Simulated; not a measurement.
C₂H₇AlS, SMILES `C[CH2][AlH][SH]`. Total charge 0; spin multiplicity 1.

Cartesian coordinates in Å:
```
C -0.117 1.339 -0.194
C -0.664 0.185 0.642
Al 0.070 -1.594 0.292
S 1.622 -1.879 -1.224
H -0.290 1.181 -1.262
H -0.583 2.293 0.069
H 0.961 1.461 -0.058
H -0.519 0.386 1.712
H -1.753 0.110 0.525
H -0.388 -2.906 1.052
H 1.660 -0.576 -1.555
```

(1) What are the harmonic wavenumbers in cm⁻¹ at PBE0-D4/def2-TZVP (finite differences of forces, unscaled)? (Estimate.)

(2) Is this a minimum?

(3) Give the ideal-gas thermochemistry at 298.15 K and 1 bar (rigid rotor, harmonic oscillator; point group Cs, symmetry number 1).

(4) And at 400, 500, 600, 800 and 1000 K?

## Answers

(1) The calculation gave: 69, 110, 198, 287, 288, 440, 466, 548, 609, 614, 730, 927, 964, 1042, 1222, 1252, 1406, 1433, 1493, 1501, 1932, 2706, 3018, 3036, 3052, 3099, 3107.

(2) Yes, all 27 modes are real.

(3) Zero-point energy 212.6 kJ/mol; H(298) − E = 233.7 kJ/mol; entropy 344.9 J/(mol·K), of which translation 165.0, rotation 111.8, vibration 68.1; G(298) − E = 130.8 kJ/mol. Modes under 100 cm⁻¹ are hindered rotations or soft bends, so the harmonic entropy is rough.

(4) 
```csv
T (K),H − E (kJ/mol),S (J/mol/K),G − E (kJ/mol)
400,245.7,379.4,93.9
500,259.3,409.7,54.4
600,274.4,437.3,12.1
800,308.3,485.9,-80.4
1000,346.0,527.9,-181.9
```

Wall-clock times of runs on this molecule (11 atoms): PBE0-D4/def2-TZVP relaxation, 48 s; PBE0-D4/def2-TZVP vibrational analysis, 6.4 min. They ran on 2 threads (processor not recorded). The program was a development build.
